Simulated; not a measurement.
Consider the formal hydrolysis of a B–Br bond: `BrB1BC1` + H₂O → `OB1BC1` + HBr.

Computed with an electronic-structure code on PBE0-D4/def2-TZVP structures; ΔE is electronic, products minus reactants. CCSD(T)/CBS adds triple-zeta CCSD(T) − MP2 to the extrapolated MP2 energy (def2 sets, frozen cores). This one scheme is used for every species. Functionals use def2-TZVPP. HSE06 is defined as in plane-wave codes. For Br outer-core shells are correlated without core-valence functions, which leaves a few kJ/mol of doubt a bond. Scalar relativity is left out up to krypton. Each species was taken in one conformer, which may not be the lowest. Close contacts that the SMILES don't draw, and that count in the energies: H···B 1.49 Å in `BrB1BC1`.

`BrB1BC1`:

Cartesian coordinates in Å:
```
Br -1.748 0.072 -2.019
B -0.603 0.338 -0.526
B 0.179 0.866 0.681
C 0.480 -0.519 0.284
H 0.578 1.578 1.532
H 1.145 -1.304 0.636
H -0.031 -1.031 -0.588
```

H₂O:

Cartesian coordinates in Å:
```
O -0.242 0.115 -0.282
H -0.455 -0.047 0.640
H 0.697 -0.068 -0.357
```

`OB1BC1`:

```xyz
8

O     0.345    1.429   -1.156
B    -0.047    0.655   -0.136
B    -0.604   -0.195    1.016
C     0.221   -0.982    0.056
H    -0.173    2.234   -1.236
H    -0.823   -0.409    2.158
H     0.773   -1.879    0.332
H     0.308   -0.853   -1.033
```

HBr:

Z-matrix (Å, degrees):
```
Br
H 1 1.420
```

| level | ΔE (kJ/mol) | difference from CCSD(T)/CBS |
| --- | --- | --- |
| LDA (SPW92) | -50.4 | -11.2 |
| revPBE-D4 | -42.8 | -3.6 |
| B97M-V | -52.9 | -13.7 |
| HSE06-D4 | -43.5 | -4.3 |
| PBE0 | -45.5 | -6.3 |
| r2SCANh | -48.0 | -8.8 |
| r2SCAN0 | -47.3 | -8.1 |
| CAM-B3LYP | -62.6 | -23.4 |
| HF/def2-SVP | -82.5 | -43.3 |
| SCS-MP2/def2-TZVPP | -41.6 | -2.4 |
| CCSD(T)/CBS | -39.2 | 0 |

Largest T1 diagnostic among the species: 0.013.

At CCSD(T), def2-SVP lies −32.3 kJ/mol from the extrapolated value and def2-TZVPP −6.1 kJ/mol. In def2-TZVPP, CCSD(T) changes the Hartree–Fock value by +22.5 kJ/mol (the triples alone add +3.6 kJ/mol) and MP2 changes it by +34.8 kJ/mol. Leaving LDA and LC-ωPBE aside and taking each functional with its dispersion term where it has one, the values, not all of them listed here, spread over 20.0 kJ/mol, from CAM-B3LYP-D4 to PBE-QIDH. LDA lies −4.2 kJ/mol from PBE without D4.

CCSD(T)/CBS has its own doubt, a few kJ/mol and more with outer-core shells, so smaller differences from it don't rank the levels.

Wall times of runs on species here (2 to 8 atoms): CCSD(T)/def2-SVP single point (4 runs), 0.15 to 4.7 s each; PBE0-D4/def2-TZVPP single point (4 runs), 0.2 to 3.5 s each; CAM-B3LYP-D4/def2-TZVPP single point (4 runs), 0.25 to 4.2 s each; LC-wPBE/def2-TZVPP single point (3 runs), 0.55 to 3.2 s each; PBE0-D4/def2-TZVP relaxation (4 runs), 0.8 to 54 s each; PBE0-D4/def2-TZVP vibrational analysis (4 runs), 0.8 s to 2.1 min each. They ran on 2 threads of various AMD EPYC and Arm Neoverse processors (where recorded). Some hosts were shared, so the times are rough. The program was a development build.
